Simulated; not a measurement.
## Worked example: AlF3 + Ge(CH3)F2 → AlF2 + Ge(CH3)F3

Species: AlF3 `[F][Al]([F])[F]`, singlet; Ge(CH3)F2, doublet; AlF2 `[F][Al][F]`, doublet; Ge(CH3)F3, singlet. A radical takes F: the energy is the difference in strength between the Al–F bond broken and the Ge–F bond made.

Shapes, held fixed at every level: PBE0-D4/def2-TZVP. Programs: an electronic-structure code. Electronic energies: no zero-point or thermal term.

At CCSD(T)/def2-TZVPP; 1 Eh = 2625.50 kJ/mol:

```
  species   energy (Eh)
     AlF3   -541.462942
Ge(CH3)F2  -2314.975859
     AlF2   -441.592681
Ge(CH3)F3  -2414.814161
```

Question: Work out ΔE of the reaction at this level.

Answer: 
1. Products less reactants: (-441.592681) + (-2414.814161) − [(-541.462942) + (-2314.975859)] = 0.031959 Eh = +83.9 kJ/mol.

Other levels give +78.8 (MP2/def2-SVP) to +97.7 kJ/mol (B3LYP-D4/def2-TZVPP). No measured value is set beside it here. Open shells run unrestricted unless RO is named. Relativity is left out for Ge unless named. Correlated rows may include outer-core shells of Ge, which these sets cover unevenly.

Cost: 31 timed runs behind this (inputs of 3 to 8 atoms) took 0.35 s to 2.2 min of wall time each (median 1.5 s), on 2 to 4 threads of AMD EPYC 7R13 or AMD EPYC 9R45 (where recorded), plus one NVIDIA H100 GPU for one of the runs. Some hosts and some GPUs were shared, and the program was a development build.
